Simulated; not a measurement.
Results of a calculation; reference values are marked as such.
Species: Cs. Configuration: [Xe] 6s1 (the NIST ground configuration).

Level of theory: non-relativistic Kohn-Sham, r2SCAN, spin-unpolarised, spherical densities, point nucleus; meta-GGA in the generalised Kohn-Sham scheme; relativity is left out, which matters for an element this heavy (a radial shooting solver on a logarithmic mesh with Libxc functionals).

Energy parts (eV):
part                      energy
total                 -205626.16
kinetic                205555.01
electron-nucleus      -487390.50
Hartree                 81291.50
exchange-correlation    -5082.17

Orbitals (lengths in bohr, moments of r in powers of bohr; r(90%) holds 90 % of the orbital's charge):
| orbital | occ. | eigenvalue (eV) | r(90%) | <1/r> |
|---|---|---|---|---|
| 1s | 2 | -34289.60 | 0.0491 | 54.46 |
| 2s | 2 | -5254.694 | 0.182 | 12.54 |
| 2p | 6 | -4947.888 | 0.164 | 12.54 |
| 3s | 2 | -1097.535 | 0.458 | 4.620 |
| 3p | 6 | -966.7572 | 0.453 | 4.540 |
| 3d | 10 | -724.3843 | 0.428 | 4.406 |
| 4s | 2 | -208.7112 | 1.04 | 1.907 |
| 4p | 6 | -161.1523 | 1.09 | 1.809 |
| 4d | 10 | -79.1540 | 1.25 | 1.587 |
| 5s | 2 | -25.8124 | 2.64 | 0.7121 |
| 5p | 6 | -14.2852 | 3.09 | 0.6144 |
| 6s | 1 | -1.9820 | 9.09 | 0.1980 |

The highest occupied level is 6s at -1.982 eV. Virial ratio -V/T = 2.00035. For comparison, the ionisation energy in NIST's Atomic Spectra Database is 3.894 eV (measured). In exact Kohn-Sham theory the highest level is minus the ionisation energy, but local and semilocal functionals leave it too shallow, through self-interaction and a potential that decays too fast; potentials with the right tail come closer. The density falls to 0.001 e/bohr^3 at r = 4.59 bohr.

Beside tabulated values, note that spin-unpolarised runs miss the spin-polarisation part of the exchange energy of open shells.

Run time: the run behind this took 0.13 s of wall time on one thread (processor not recorded).
